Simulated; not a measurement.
## Cost against result

Saddle point of CH$_{8}$ClNSi, singlet (SiNH₄Cl ([NH2][SiH2][Cl]) + CH₄ → CH₅ClSi ([CH3][SiH2][Cl]) + NH₃; bonds formed: Si1–C7, N2–H6; bonds broken: Si1–N2, H6–C7), PBE0-D4/def2-TZVP structure:

```csv
atom,x (Å),y (Å),z (Å)
Si1,0.4434,-0.4634,-0.8223
N2,1.1653,0.7701,0.3711
H3,1.6443,-0.5541,-1.7228
H4,0.3827,-1.8584,-0.3177
Cl5,-0.8163,0.3279,-2.2772
H6,0.0516,0.5121,0.7749
C7,-1.2629,-0.1742,0.6662
H8,2.0051,0.4982,0.8709
H9,1.2808,1.7004,-0.0153
H10,-1.8534,0.7439,0.7700
H11,-1.1762,-0.6556,1.6496
H12,-1.8644,-0.8472,0.0527
```

Barriers are electronic and count from the start structure reached by relaxing down the imaginary mode.

Program: an electronic-structure code. Basis: as named in each row. Cores are frozen in the correlated methods. B3LYP uses VWN-RPA correlation. Extrapolation: Hartree–Fock as exp(−7.88 √X), correlation as X^−2.97.

Times are rough, for one single point on 4 threads of a shared host (Arm Neoverse V2).

The estimate by CCSD(T) at an estimated basis limit (MP2 extrapolated from triple and quadruple zeta, plus CCSD(T) − MP2 in triple zeta) is 2.990 eV.

```json
{"method": "HF", "basis": "STO-3G", "time (s)": "under 1", "barrier (eV)": "4.502", "method less estimate": "1.512"}
{"method": "PBE-D4", "basis": "STO-3G", "time (s)": "under 1", "barrier (eV)": "2.639", "method less estimate": "-0.351"}
{"method": "SPW92", "basis": "def2-SVP", "time (s)": "under 1", "barrier (eV)": "2.077", "method less estimate": "-0.913"}
{"method": "B3LYP-D4", "basis": "6-31G", "time (s)": "under 1", "barrier (eV)": "2.940", "method less estimate": "-0.050"}
{"method": "PBE-D4", "basis": "def2-SVP", "time (s)": "under 1", "barrier (eV)": "2.471", "method less estimate": "-0.519"}
{"method": "PBE0-D4", "basis": "def2-SVP", "time (s)": "under 1", "barrier (eV)": "2.674", "method less estimate": "-0.316"}
{"method": "SPW92", "basis": "def2-TZVPP", "time (s)": "1", "barrier (eV)": "2.190", "method less estimate": "-0.800"}
{"method": "PBE-D4", "basis": "def2-TZVPP", "time (s)": "2", "barrier (eV)": "2.568", "method less estimate": "-0.422"}
{"method": "BLYP-D4", "basis": "def2-TZVPP", "time (s)": "2", "barrier (eV)": "2.857", "method less estimate": "-0.133"}
{"method": "B3LYP-D4", "basis": "def2-TZVPP", "time (s)": "2", "barrier (eV)": "2.985", "method less estimate": "-0.005"}
{"method": "BHLYP-D4", "basis": "def2-TZVPP", "time (s)": "3", "barrier (eV)": "3.214", "method less estimate": "0.224"}
{"method": "PBE0-D4", "basis": "def2-TZVPP", "time (s)": "3", "barrier (eV)": "2.746", "method less estimate": "-0.245"}
{"method": "CAM-B3LYP-D4", "basis": "def2-TZVPP", "time (s)": "3", "barrier (eV)": "3.045", "method less estimate": "0.055"}
{"method": "CCSD(T)", "basis": "def2-SVP", "time (s)": "4", "barrier (eV)": "3.114", "method less estimate": "0.124"}
{"method": "wB97M-V", "basis": "def2-SVP", "time (s)": "4", "barrier (eV)": "2.801", "method less estimate": "-0.189"}
{"method": "r2SCAN-D4", "basis": "def2-TZVPP", "time (s)": "4", "barrier (eV)": "2.757", "method less estimate": "-0.233"}
{"method": "r2SCAN0-D4", "basis": "def2-TZVPP", "time (s)": "4", "barrier (eV)": "2.867", "method less estimate": "-0.123"}
{"method": "B2PLYP", "basis": "def2-TZVPP", "time (s)": "6", "barrier (eV)": "3.054", "method less estimate": "0.064"}
{"method": "PBE-QIDH", "basis": "def2-TZVPP", "time (s)": "6", "barrier (eV)": "2.893", "method less estimate": "-0.097"}
{"method": "RPA on PBE", "basis": "def2-TZVPP", "time (s)": "6", "barrier (eV)": "2.994", "method less estimate": "0.004"}
{"method": "wB97X-V", "basis": "def2-TZVPP", "time (s)": "8", "barrier (eV)": "2.980", "method less estimate": "-0.010"}
{"method": "wB97M-V", "basis": "def2-TZVPP", "time (s)": "8", "barrier (eV)": "2.913", "method less estimate": "-0.077"}
{"method": "B97M-V", "basis": "def2-TZVPP", "time (s)": "9", "barrier (eV)": "2.937", "method less estimate": "-0.053"}
{"method": "MP2", "basis": "def2-QZVPP", "time (s)": "23", "barrier (eV)": "2.925", "method less estimate": "-0.066"}
{"method": "CCSD(T)", "basis": "def2-TZVPP", "time (s)": "130", "barrier (eV)": "2.997", "method less estimate": "0.007"}
```

All methods are single points on the PBE0-D4 structures.

T1 diagnostic: at most 0.010.

Labels in which every atom is bracketed show which atoms are joined, not bond orders.
